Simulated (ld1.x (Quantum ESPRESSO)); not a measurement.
**Logarithmic derivatives: europium (Eu), PAW**

europium (Eu), PAW, made with ld1.x (Quantum ESPRESSO) 7.5 (PBE, non-relativistic). Core [Kr] 4d10 4f6, reference 5s2 5p6 5d1 6s1.5 6p0 (charge +0.5). Waves: 5s (bound): rcut 2.55, rcutus 2.70 bohr; 6s (bound): rcut 2.55, rcutus 2.70 bohr; 5p (bound): rcut 2.10, rcutus 2.40 bohr; 6p (bound, empty): rcut 2.10, rcutus 2.40 bohr; 5d (bound): rcut 1.40, rcutus 1.95 bohr; 5d channel at 2.35 Ry: rcut 1.40, rcutus 1.95 bohr. Local part: all-electron potential smoothed inside 1.85 bohr (lloc = -1). Core correction: Bessel-smoothed model core inside 1.05 bohr. Augmentation charge: PSQ, inside the norm-conserving radii.

The phase is arctan(r·u′/u) with u = r·R(r), unwrapped; energies in Ry, scanned from -5 to 5 Ry. A pole is an energy at which the radial function vanishes at the test radius. The pseudo phase is shifted by a multiple of π to meet the all-electron one at the reference energy, and phase errors are pseudo minus all-electron; the curves can meet again beyond the range given. Levels narrower than the energy grid can be missing from the lists of poles.

Q: For each channel, where are the poles, and over which energies does the pseudopotential scatter like the atom?

A:

```tsv
channel	radius (bohr)	reference energy (Ry)	poles, all-electron	poles, pseudo	unbroken range about the reference energy with phases within 0.05 rad	phase error 1 Ry above the reference energy (rad)
s	2.93	-0.45	-3.27, 2.72	-3.27, 2.36	below 2.7	-0.011
p	2.93	-0.26	-1.94, 3.77	-1.94, 3.80	the whole range	+0.001
d	2.93	-0.45	0.25	0.25	the whole range	-0.000
```

The ghost test of this file was not conclusive. Its overlap operator is not positive definite in a basis up to 400 Ry (lowest eigenvalue p -0.01), so the file is unfit for use: the generalised eigenproblem breaks down once the basis is large enough, and its test numbers describe a broken file.

Phases in the p channel:

```tsv
E (Ry)	all-electron	pseudo
-5.00	1.397	1.397
-4.48	1.383	1.383
-3.96	1.363	1.363
-3.44	1.333	1.333
-2.92	1.270	1.270
-2.40	0.896	0.896
-1.88	-1.613	-1.613
-1.36	-1.760	-1.760
-0.84	-1.845	-1.845
-0.32	-1.957	-1.957
0.20	-2.185	-2.185
0.72	-2.881	-2.880
1.24	-3.993	-3.990
1.76	-4.394	-4.393
2.28	-4.546	-4.544
2.80	-4.626	-4.624
3.32	-4.678	-4.676
3.84	-4.717	-4.715
4.36	-4.752	-4.748
4.88	-4.786	-4.781
```

Time and hardware: the calculation behind this took 3.2 s on one thread (processor not recorded).
